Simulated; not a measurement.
Results of a calculation; reference values are marked as such.
Lr II, 102 electrons, occupied as [Rn] 5f14 7s2 (the NIST ground configuration). Code: a radial shooting solver on a logarithmic mesh with Libxc functionals. Model: scalar-relativistic Kohn-Sham, LB94 model potential, spin-polarised, spherical densities, finite nucleus; Fermi nuclear charge, rms radius 5.95 fm (estimated from 0.836 A^(1/3) + 0.57 fm).

Radial electron density D(r) = 4 pi r^2 rho(r):

```
   r/bohr * D(r) (the largest magnitude, 207, reaches the edge; | marks zero)
 0.002343 |                         *
 0.003201 |                               *
 0.004408 |                                     *
 0.006022 |                                        *
 0.008228 |                                       *
  0.01124 |                                    *
  0.01548 |                                   *
  0.02115 |                                         *
  0.02889 |                                                    *
  0.03947 |                                                      *
  0.05435 |                                             *
  0.07425 |                                              *
   0.1014 |                                                      *
   0.1386 |                                           *
   0.1908 |                                    *
   0.2607 |                                        *
   0.3562 |                       *
   0.4866 |              *
   0.6648 |             *
   0.9155 |        *
    1.251 |    *
    1.709 | *
    2.334 |*
    3.215 *
    4.392 *
        6 *
    8.197 *
```

D(r) has 5 maxima, at r = 0.00668, 0.0356, 0.102, 0.243, 0.553 bohr, and minima at 0.0143, 0.0633, 0.176, 0.491 bohr, inside which lie 1.80, 10.70, 30.35, 63.50 electrons.

The calculation behind this took 16 s on one thread (processor not recorded).
